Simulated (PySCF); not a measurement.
**Polarisability and C₆ of Po²⁺ (polonium, charge +2)**

[Xe] 4f14 5d10 6s2 6p2, high-spin 3P determinant. All numbers are calculated (PySCF 2.14, a scalar-relativistic core potential, in aug-cc-pVQZ-PP with one added diffuse shell each of s, p, d, f, g type with ECP60MDF (8s8p6d4f3g, 117 functions)). Coupled (time-dependent) response in atomic units; α is the mean over directions.

| method | mean α (bohr³) | α xx, yy, zz | C₆ (like pair) | S(−4) |
| --- | --- | --- | --- | --- |
| PBE0 | 16.41 | 15.14, 17.04, 17.04 | 127.1 | 56.25 |

S(−4) is the Cauchy moment in α(ω) = α(0) + S(−4) ω² + …

Spin-orbit coupling is absent.

α(iu) at PBE0:

| u (hartree) | α(iu) (bohr³) |
| --- | --- |
| 0 | 16.41 |
| 0.0500 | 16.27 |
| 0.100 | 15.87 |
| 0.200 | 14.49 |
| 0.300 | 12.73 |
| 0.500 | 9.443 |
| 0.750 | 6.637 |
| 1.00 | 4.936 |
| 1.50 | 3.126 |
| 2.00 | 2.206 |
| 3.00 | 1.285 |
| 5.00 | 0.5850 |

For an ion, C₆ is the dispersion term alone; charge-induced terms of lower order in 1/R come first.

The components differ because the open shell of this determinant is not spherical; for a pure term their mean is the scalar polarisability.

Energies and moments cover only the electrons outside the core potential. Spin-orbit coupling is strong in this species (close to jj coupling), so the high-spin LS determinant is a model state, not a physical level.
